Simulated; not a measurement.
Bk25+, 72 electrons, occupied as [Xe] 4f14 5d4. Calculated with a radial shooting solver on a logarithmic mesh with Libxc functionals: Dirac Kohn-Sham, BLYP, spin-unpolarised, spherical densities, finite nucleus; open shells fill j = l - 1/2 first; Fermi nuclear charge, rms radius 5.82 fm (estimated from 0.836 A^(1/3) + 0.57 fm).

Radial electron density D(r) = 4 pi r^2 rho(r):

```
   r/bohr * D(r) (the largest magnitude, 189, reaches the edge; | marks zero)
 0.001703 |                *
 0.001952 |                  *
 0.002218 |                     *
 0.002541 |                        *
 0.002911 |                           *
 0.003309 |                              *
 0.003791 |                                 *
 0.004309 |                                    *
 0.004936 |                                       *
 0.005656 |                                         *
 0.006428 |                                           *
 0.007364 |                                            *
  0.00837 |                                            *
 0.009589 |                                           *
  0.01099 |                                          *
  0.01249 |                                        *
  0.01431 |                                       *
  0.01626 |                                      *
  0.01863 |                                       *
  0.02117 |                                        *
  0.02426 |                                            *
  0.02779 |                                                *
  0.03158 |                                                   *
  0.03618 |                                                      *
  0.04113 |                                                      *
  0.04712 |                                                    *
  0.05398 |                                                *
  0.06135 |                                             *
  0.07029 |                                            *
  0.07989 |                                              *
  0.09153 |                                                  *
    0.104 |                                                     *
   0.1192 |                                                    *
   0.1365 |                                               *
   0.1552 |                                        *
   0.1778 |                                  *
   0.2021 |                                 *
   0.2315 |                                    *
   0.2652 |                                      *
   0.3015 |                                    *
   0.3454 |                              *
   0.3925 |                      *
   0.4497 |               *
   0.5152 |            *
   0.5856 |          *
   0.6709 |        *
   0.7625 |     *
   0.8736 |  *
   0.9929 |*
    1.138 *
    1.303 *
    1.481 *
    1.697 *
    1.929 *
```

D(r) has 4 maxima, at r = 0.00798, 0.0389, 0.109, 0.267 bohr, and minima at 0.0168, 0.0686, 0.194 bohr, inside which lie 2.11, 10.83, 30.34 electrons.

The run behind this needed 0.15 s (wall time) on one thread (processor not recorded).
